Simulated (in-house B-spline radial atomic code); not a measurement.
Configurations of the nobelium ion No⁶⁺, with energies counted from [Rn] (5f5/2)6 (5f7/2)4. Level of theory: Dirac-Hartree-Fock, average of each configuration as written, Fermi nucleus of rms radius 5.89892 fm; calculated with an all-electron radial atomic-structure program (B-spline basis). Energies include first-order Breit, QED and recoil terms.

Occupations are held fixed; configurations that lie above the ionisation limit could autoionise.

| configuration | E - E(ref) (eV) | highest orbital | its <r> (bohr) |
| --- | --- | --- | --- |
| [Rn] (5f5/2)5 (5f7/2)5 | 3.5416 | 5f7/2 | 0.928 |
| [Xe] 4f14 5d10 (5f5/2)2 (5f7/2)8 6s2 (6p1/2)2 (6p3/2)3 (9g7/2)1 | 104.83 | 9g7/2 | 15.31 |
| [Xe] 4f14 5d10 (5f5/2)4 (5f7/2)6 6s2 (6p1/2)1 (6p3/2)4 (8g9/2)1 | 121.29 | 8g9/2 | 11.63 |
| [Xe] 4f14 (5d3/2)4 (5d5/2)5 (5f5/2)4 (5f7/2)6 6s2 6p6 (8p1/2)1 | 223.27 | 8p1/2 | 4.402 |
| [Xe] 4f14 (5d3/2)4 (5d5/2)5 (5f5/2)3 (5f7/2)7 6s2 6p6 (7g7/2)1 | 244.63 | 7g7/2 | 8.544 |

Problem. Order these further configurations by energy, lowest first.
A. [Xe] 4f14 5d10 (5f5/2)5 (5f7/2)5 6s2 (6p1/2)1 (6p3/2)4 (7d3/2)1
B. [Xe] 4f14 5d10 (5f5/2)6 (5f7/2)4 6s2 (6p1/2)2 (6p3/2)3 (9d3/2)1
C. [Rn] (5f5/2)1 (5f7/2)8 (7d5/2)1
D. [Xe] 4f14 5d10 (5f5/2)6 (5f7/2)4 6s2 (6p1/2)2 (6p3/2)3 10s1
E. [Rn] (5f5/2)2 (5f7/2)8

Solution. E (9.6395 eV), C (72.92 eV), B (86.128 eV), D (86.507 eV), A (92.32 eV).

Run times: 11 timed runs behind this took 1.6 to 2.2 s of wall time each (median 1.8 s), on one thread (processor not recorded).
